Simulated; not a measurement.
CH4AlO, SMILES `[CH3][Al-][OH]` (charge -1, multiplicity 3).

Cartesian coordinates (Å):
SMILES: [OH][Al-][CH3]
```xyz
7

C     -1.0557    -0.1206     0.3855
Al     0.8678     0.3045     0.8301
O      1.9489     0.5847    -0.5540
H     -1.5313     0.7183    -0.1351
H     -1.6189    -0.3080     1.3058
H     -1.1333    -1.0111    -0.2483
H      2.5226    -0.1677    -0.6970
```
Charge -1, spin multiplicity 3.

### Question
Give the CASSCF energy and the corrected energy for frozen-core SC-NEVPT2@CASSCF(2e,2o)/aug-cc-pVTZ // PBE0-D3(BJ)/def2-TZVPD.

### Answer

- CASSCF energy: -357.0443 Ha (a triplet in this active space is a single configuration, so this equals the ROHF energy)
- corrected energy: -357.5493 Ha
